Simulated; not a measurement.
Reaction (substitution at a C–C bond): `FC(F)(F)CC(F)(F)F` + `C[O][SnH]([CH3])[OH]` → `C[O][SnH]([CH3])[O]CC(F)(F)F` + trifluoromethane

Program: an electronic-structure code. Geometries: PBE0-D4/def2-TZVP. ΔE: electronic, gas phase. CCSD(T)/CBS is the MP2 limit (def2-TZVPP, def2-QZVPP) plus CCSD(T) − MP2 in def2-TZVPP, frozen cores. This one scheme is used for every species. Functionals use def2-TZVPP. B3LYP here is the variant with VWN-RPA as its local correlation; programs differ in this. Elements past krypton have def2 core potentials. For Sn outer-core shells are correlated without core-valence functions, which leaves a few kJ/mol of doubt a bond. Each species was taken in one conformer, which may not be the lowest.

```csv
level,ΔE (kJ/mol)
B2PLYP,42.3
B3LYP,42.2
```

(1) What does CCSD(T)/CBS give? (An estimate is asked.)

Largest T1 diagnostic among the species: 0.013.

## Answers

(1) Computed: +42.5 kJ/mol. The listed levels differ from it by -0.2, -0.3 kJ/mol.

The D4 term adds −7.1 kJ/mol with B3LYP and −4.5 kJ/mol with PBE0; it sums over pairs of atoms, weighted by their polarisabilities, and B3LYP, whose exchange is more repulsive, gets the larger term. In def2-TZVPP, CCSD(T) changes the Hartree–Fock value by +3.1 kJ/mol (the triples alone add −0.3 kJ/mol) and MP2 changes it by +6.3 kJ/mol.

CCSD(T)/CBS has its own doubt, a few kJ/mol and more with outer-core shells, so smaller differences from it don't rank the levels.

Wall times of runs on species here (5 to 19 atoms): PBE0-D4/def2-TZVPP single point (4 runs), 0.65 to 47 s each on 2 to 6 threads, plus one NVIDIA H100 GPU for 3 of the runs; PBE0-D4/def2-TZVP vibrational analysis (2 runs), 11 s to 2.5 min each on 2 to 4 threads, plus one NVIDIA H100 GPU for one of the runs. They ran on AMD EPYC 7R13 or Arm Neoverse V2 (where recorded). Some hosts and some GPUs were shared, and the program was a development build.
